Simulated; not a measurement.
Relaxations of different proposals for one formula. C3H8ClSi, drawn as [CH2][Si](C)(C)Cl. Multiplicity 2 throughout.

Start A:

```xyz
13

C     -0.5664     1.8372    -0.0743
Si     0.0408     0.1546     0.4041
C      1.6489    -0.2998    -0.5131
C     -1.3055    -1.1578     0.1176
Cl     0.4966     0.1837     2.4124
H      0.0777     2.7023    -0.0831
H     -1.5935     2.0385    -0.3329
H      1.9220     0.4658    -1.2317
H      2.4800    -0.3988     0.1780
H      1.5481    -1.2373    -1.0506
H     -2.2247    -0.9041     0.6381
H     -1.5422    -1.2528    -0.9374
H     -0.9818    -2.1317     0.4729
```
Charge 0, spin multiplicity 2.

The numbers are results of B3LYP (VWN5)/def2-TZVP, unrestricted, not measurements.

|  | start | first stationary point | final structure | point group; torsions C3-Si2-C4-H11, C4-Si2-C3-H8 (°) | ΔE (kcal/mol) |
|---|---|---|---|---|---|
| A | torsions set: C3-Si2-C4-H11 = 180 deg, C4-Si2-C3-H8 = 120 deg | minimum | same bonds | Cs; 178, 62 | 0.0 |
| B | torsions set: C3-Si2-C4-H11 = 180 deg, C4-Si2-C3-H8 = 0 deg | minimum | same bonds | Cs; 178, -58 | 0.0 |
| C | torsions set: C3-Si2-C4-H11 = 0 deg, C4-Si2-C3-H8 = 120 deg | minimum | same bonds | Cs; 58, 62 | 0.0 |
| D | reference geometry (rough xTB geometry) | minimum | same bonds | Cs; 58, -179 | 0.0 |
| E | torsions set: C3-Si2-C4-H11 = -60 deg, C4-Si2-C3-H8 = -60 deg | minimum | same bonds | Cs; -62, -59 | 0.0 |
| F | flat 2D drawing taken as the geometry | very flat minimum | complex of C2H5ClSi + CH3 (closest contact H···H 3.0 Å) | C1 | 55.2 |
| G | torsions set: C3-Si2-C4-H11 = 0 deg, C4-Si2-C3-H8 = -60 deg | minimum | same bonds | Cs; 58, -58 | 0.0 |

ΔE is the electronic energy of the final structure above the lowest one found. Bonds are judged by distance (1.2 times the sum of covalent radii, 1.32 for bridging hydrogen, 1.5 where pieces are held stiffly; atoms across a flat four-ring of two O, N, S or halogen bridges, and doubly bridged s-block atoms, are not joined). A few starts can't show that the lowest structure is among them.
F: The run left the plane of its flat start without a push: numerical noise or an electronic solution of lower symmetry broke it.
F: Which piece holds the spin is not read from the run.
F: Distances between the pieces and their soft modes are only loosely converged.
